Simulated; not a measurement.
The numbers below are computed, except where a source is named.
Species: Db0.5+. Configuration: [Rn] 5f14 6d3.5 7s1 (fractional occupations, a model configuration). Level of theory: scalar-relativistic Kohn-Sham, PBE, spin-unpolarised, spherical densities, finite nucleus; Fermi nuclear charge, rms radius 5.96 fm (estimated from 0.836 A^(1/3) + 0.57 fm) (a radial shooting solver on a logarithmic mesh with Libxc functionals).

Normalised radial functions P(r) = r R(r), r in bohr:

```
   r/bohr * 5d, o 5f (the largest magnitude, 1.41, reaches the edge; | marks zero, & curves that meet)
0.0008972                             &
 0.001053                             &
 0.001226                             &
 0.001438                             &
 0.001688                             &
 0.001965                             &
 0.002306                             &
 0.002706                             &
 0.003176                             &
 0.003697                             &
 0.004339                             &
 0.005091                             &
 0.005927                             &
 0.006956                             &
 0.008162                             &
 0.009579                             &
  0.01115                             o*
  0.01309                             o*
  0.01536                             o*
  0.01788                             o *
  0.02098                             o *
  0.02462                             o  *
  0.02889                             o   *
  0.03363                             o    *
  0.03947                             |o     *
  0.04632                             |o       *
  0.05392                             | o       *
  0.06328                             | o        *
  0.07426                             |   o      *
  0.08714                             |    o    *
   0.1014                             |      o*
    0.119                             |  *     o
   0.1397                          *  |         o
   0.1626                    *        |           o
   0.1909               *             |           o
    0.224             *               |          o
   0.2628               *             |       o
    0.306                      *      |   o
   0.3591                          o  | *
   0.4214                    o        |            *
   0.4906              o              |                     *
   0.5757         o                   |                          *
   0.6756       o                     |                          *
   0.7928       o                     |                      *
   0.9229         o                   |                *
    1.083            o                |          *
    1.271                o            |     *
     1.48                    o        |  *
    1.736                       o     |*
    2.038                         o   *
    2.391                           o *
    2.784                            o*
    3.267                            o*
    3.834                             &
    4.463                             &
    5.237                             &
    6.146                             &
    7.212                             &
    8.396                             &
    9.853                             &
```

5d: eigenvalue -184.15 eV, 2 radial nodes at r = 0.131, 0.346 bohr, <r> = 0.675 bohr, 90 % of the charge inside 0.976 bohr. 5f: eigenvalue -26.396 eV, 1 radial node at r = 0.338 bohr, <r> = 0.900 bohr, 90 % of the charge inside 1.40 bohr.

Run time: the calculation behind this needed 0.19 s of wall time on one thread (processor not recorded).
